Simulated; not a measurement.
Results of a calculation; reference values are marked as such.
Nb+, 40 electrons, occupied as [Kr] 4d4. Code: a radial shooting solver on a logarithmic mesh with Libxc functionals. Model: Dirac Kohn-Sham, PBE, spin-unpolarised, spherical densities, finite nucleus; open shells fill j = l - 1/2 first; Fermi nuclear charge, rms radius 4.324 fm.

Unscreened Slater integrals over Kohn-Sham orbitals (hartree). Large and small components are both included. Empty in this configuration: 5s1/2.

integral,value
"F0(4d3/2,4d3/2)",0.44592
"F2(4d3/2,4d3/2)",0.21590
"F0(4d3/2,4p3/2)",0.53172
"F2(4d3/2,4p3/2)",0.24521
"G1(4d3/2,4p3/2)",0.29765
"G3(4d3/2,4p3/2)",0.17929
"F0(4d3/2,4p1/2)",0.53552
"G1(4d3/2,4p1/2)",0.29296
"F0(4d3/2,4s1/2)",0.55036
"G2(4d3/2,4s1/2)",0.20343
"F0(4d3/2,5s1/2)",0.31189
"G2(4d3/2,5s1/2)",0.078769
"F0(4p3/2,4p3/2)",0.68518
"F2(4p3/2,4p3/2)",0.35918
"F0(4p3/2,4p1/2)",0.69338
"G2(4p3/2,4p1/2)",0.36290
"F0(4p3/2,4s1/2)",0.72557
"G1(4p3/2,4s1/2)",0.48798
"F0(4p3/2,5s1/2)",0.33359
"G1(4p3/2,5s1/2)",0.023132
"F0(4p1/2,4p1/2)",0.70195
"F0(4p1/2,4s1/2)",0.73558
"G1(4p1/2,4s1/2)",0.49930
"F0(4p1/2,5s1/2)",0.33441
"G1(4p1/2,5s1/2)",0.021953
"F0(4s1/2,4s1/2)",0.77495
"F0(4s1/2,5s1/2)",0.33755
"G0(4s1/2,5s1/2)",0.014143
"F0(5s1/2,5s1/2)",0.26482

Timing: the run behind this took 0.13 s on one thread (processor not recorded).
